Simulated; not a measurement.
A set of 12 reactions (ligand exchange), with CCSD(T)/CBS values in kJ/mol:

| reaction | ΔE |
| --- | --- |
| `C[NH][AlH][NH2]` + `O[SiH3]` → `C[NH][AlH][O][SiH3]` + NH₃ | -78.2 |
| `C[AsH][SiH3]` + CH₃OH → `CO[AsH][SiH3]` + CH₄ | -1.0 |
| `[NH2][Zr]([Cl])([Cl])[Cl]` + CH₃NH₂ → `C[NH][Zr]([Cl])([Cl])[Cl]` + NH₃ | -13.6 |
| `CN([SiH2]F)[SiH](O)O` + `[BH2][GeH2][OH]` → `[BH2][GeH2][O][SiH2]F` + `CN[SiH](O)O` | -53.6 |
| `CSCB(N)F` + CH₃OH → `COB(N)F` + `CSC` | -110.0 |
| `[OH][InH][ZnH]` + `NCF` → `FC[NH][ZnH]` + `[OH][InH2]` | 51.8 |
| `[BH2][SbH][CH3]` + `C[NH][GeH3]` → `B[N](C)[GeH3]` + `[CH3][SbH2]` | -149.0 |
| `B[CH2][AlH][CH3]` + `C[SiH2]N` → `[CH3][AlH][NH][SiH2]C` + `BC` | -72.6 |
| `[SiH3]C[SiH2][TeH]` + CH₃OH → `CO[SiH2]C[SiH3]` + H₂Te | -28.2 |
| `CCB(O)S` + `O[SiH3]` → `CCB(O)O[SiH3]` + H₂S | -66.2 |
| `N[SiH2][CH2][GeH3]` + H–F → `F[SiH2][CH2][GeH3]` + NH₃ | -89.4 |
| `[F][Hf]([F])([F])[I]` + HI → `[F][Hf]([F])([I])[I]` + H–F | 22.6 |

Program: an electronic-structure code. Geometries: PBE0-D4/def2-TZVP. ΔE: electronic, gas phase. CCSD(T)/CBS is the MP2 limit (def2-TZVPP, def2-QZVPP) plus CCSD(T) − MP2 in def2-TZVPP, frozen cores. This one scheme is used for every species. DFT in def2-TZVPP. B3LYP here is the variant with VWN-RPA as its local correlation; programs differ in this. Elements past krypton have def2 core potentials. For As, Ge, Hf, I, In, Sb, Te, Zr outer-core shells are correlated without core-valence functions, which leaves a few kJ/mol of doubt a bond. Scalar relativity is left out up to krypton. Each species was taken in one conformer, which may not be the lowest.

(1) Give the mean, mean absolute and largest difference (level minus CCSD(T)/CBS, kJ/mol) for: PBE-D4, B3LYP-D4, ωB97X-V, ωB97M-V, B2PLYP, PBE, PBE0, B3LYP, HF/def2-TZVPP, MP2/def2-TZVPP, CCSD/def2-TZVPP, HF/def2-QZVPP, SCS-MP2/def2-QZVPP, HF/CBS(def2). (Estimate.)

The largest T1 diagnostic in the set is 0.017, for `[OH][InH][ZnH]` (customary mark 0.02).

CCSD(T)/CBS is a level of theory with its own doubt, and the functionals carry their triple-zeta basis error, so these figures describe this set and don't rank the functionals.

Results:

(1) The program gave:
```
             level  mean  mean absolute  largest
            PBE-D4   5.4            6.6     12.4
          B3LYP-D4  -1.6            5.2     16.1
           ωB97X-V  -0.2            4.8     20.5
           ωB97M-V   0.1            4.5     16.0
            B2PLYP  -2.7            5.4     13.2
               PBE   5.5            6.6     16.9
              PBE0   4.2            4.3      9.0
             B3LYP  -1.6            8.3     23.7
     HF/def2-TZVPP  -7.3           14.6    -26.0
    MP2/def2-TZVPP  -2.1            3.4     -9.0
   CCSD/def2-TZVPP  -2.6            4.4    -12.0
     HF/def2-QZVPP  -8.1           15.3    -27.3
SCS-MP2/def2-QZVPP  -2.8            2.9     -5.0
      HF/CBS(def2)  -8.3           15.3    -27.5
```

Wall times of runs on species here (2 to 15 atoms): PBE-D4/def2-TZVPP single point (42 runs), 0.2 to 23 s each on 2 to 4 threads, plus one NVIDIA H100 GPU for 5 of the runs; B97M-V/def2-TZVPP single point (31 runs), 0.45 to 27 s each on 2 to 4 threads, plus one NVIDIA H100 GPU for one of the runs; PBE0-D4/def2-TZVP relaxation (42 runs), 0.6 s to 2.6 min each on 2 to 4 threads, plus one NVIDIA H100 GPU for 7 of the runs; PBE0-D4/def2-TZVP vibrational analysis (31 runs), 1.2 s to 13 min each on 2 to 4 threads, plus one NVIDIA H100 GPU for 2 of the runs. They ran on various AMD EPYC, Arm Neoverse and Intel Xeon processors (where recorded). Some hosts and some GPUs were shared with other jobs. The program was a development build.
